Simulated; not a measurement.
Calculated with an electronic-structure code (gas phase, PBE0-D4/def2-TZVP geometries, no zero-point term in ΔE). CBS: MP2 limit from def2 TZ/QZ plus the TZ coupled-cluster correction, frozen cores. def2 core potentials past Kr. For Ge, Te outer-core shells are correlated without core-valence functions, which leaves a few kJ/mol of doubt a bond. Scalar relativity is left out up to krypton. One conformer a species, not always the lowest.

`C[Te][Te]C` + `C#C[SiH2][GeH3]` → `C#C[SiH2][Te]C` + `C[Te][GeH3]`  (redistribution)

`C[Te][Te]C`:

Cartesian coordinates in Å:
```
C 1.050 -1.805 -0.769
Te -0.634 -1.721 0.562
Te -1.813 0.479 -0.408
C -0.763 1.951 0.751
H 0.691 -1.837 -1.795
H 1.689 -0.941 -0.606
H 1.592 -2.721 -0.532
H 0.290 1.947 0.482
H -0.895 1.732 1.807
H -1.207 2.917 0.509
```

`C#C[SiH2][GeH3]`:

```xyz
10

C    -1.949   -0.951    1.665
C    -0.848   -0.649    1.275
Si    0.787   -0.172    0.625
Ge    0.514    0.731   -1.559
H    -2.919   -1.219    2.016
H     1.393    0.836    1.533
H     1.661   -1.373    0.587
H    -0.123   -0.314   -2.489
H    -0.393    1.970   -1.512
H     1.877    1.141   -2.142
```

`C#C[SiH2][Te]C`:

```xyz
11

C    -0.386   -2.190    1.297
C    -0.261   -0.991    1.354
Si   -0.062    0.820    1.367
Te    1.435    1.511   -0.487
C     0.282    0.479   -1.978
H    -0.496   -3.250    1.257
H    -1.414    1.420    1.242
H     0.573    1.259    2.633
H     0.839    0.555   -2.910
H     0.180   -0.564   -1.687
H    -0.691    0.951   -2.087
```

`C[Te][GeH3]`:

Cartesian coordinates in Å:
```
C -1.377 0.733 -0.783
Te 0.218 -0.503 -1.523
Ge 1.347 -0.722 0.750
H -1.944 0.192 -0.030
H -2.016 0.958 -1.635
H -0.970 1.655 -0.376
H 2.593 -1.598 0.556
H 0.393 -1.379 1.761
H 1.756 0.664 1.280
```

| species | MP2/CBS(def2) energy (Eh) |
| --- | --- |
| `C[Te][Te]C` | -615.18391 |
| `C#C[SiH2][GeH3]` | -2444.76882 |
| `C#C[SiH2][Te]C` | -674.48325 |
| `C[Te][GeH3]` | -2385.48011 |

Problem. Work out ΔE.

Solution. ΔE = (-674.48325) + (-2385.48011) − (-615.18391) − (-2444.76882) = -0.01063 Eh = -6.7 kcal/mol. CCSD(T)/CBS gives -5.3 kcal/mol.

Largest T1 diagnostic among the species: 0.013.

From PBE to PBE0 (25 % exact exchange), in def2-TZVPP and without D4, ΔE moves by −1.4 kcal/mol.

Wall-clock times of runs on species here (9 to 11 atoms): PBE0-D4/def2-TZVPP single point (4 runs), 2.5 to 4.7 s each; PBE0-D4/def2-TZVP relaxation (4 runs), 18 to 66 s each; PBE0-D4/def2-TZVP vibrational analysis (3 runs), 1.7 to 2.4 min each; CCSD(T)/def2-TZVPP single point (4 runs), 2.1 to 6.1 min each. They ran on 4 threads of various AMD EPYC and Arm Neoverse processors (where recorded). Some hosts were shared, and the program was a development build.
